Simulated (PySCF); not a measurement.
**[Gd(CO3)]+ relaxed at several levels**

Computed with PySCF 2.14.0, def2-SVP on the ligands, density fitting, scalar-relativistic core potentials, no spin-orbit coupling, vacuum. Each row is relaxed at its own level from the same template. Distances are means of the shortest metal–ligand contacts, charges and spins Mulliken's. lcecp potentials hold a fixed number of 4f electrons in the core, out of states, spins and gaps.

| level | basis on the metal | point group | M–CO3 (Å) | charge on M (e) | strongest infrared band, degenerate modes summed (cm⁻¹) | unstable modes (below −25 cm⁻¹) |
| --- | --- | --- | --- | --- | --- | --- |
| PBE0 | lcecp-1-SVP with ECP53 | C2v | 2.028 | 1.49 | 2016 | 0 |

Q: What does the calculation give for BP86, lcecp-1-SVP with ECP53?

A: point group: C2v, M–CO3 (Å): 2.045, charge on M (e): 1.39, strongest infrared band, degenerate modes summed (cm⁻¹): 1909, unstable modes (below −25 cm⁻¹): 0.
```xyz
5

Gd    0.0000    0.0000   -0.4418
O     1.1192    0.0000    1.2704
O    -1.1192    0.0000    1.2704
C     0.0000    0.0000    2.1193
O     0.0000    0.0000    3.3057
```

One start shape was tried for each, so a minimum needn't be the lowest isomer.

Cost: 3 of the runs behind this (PySCF; inputs of 5 atoms) took 7.2 to 41 s of wall time each, on 2 threads of Intel Xeon 6975P-C (Granite Rapids). The hosts were shared with other jobs, which can slow a run.
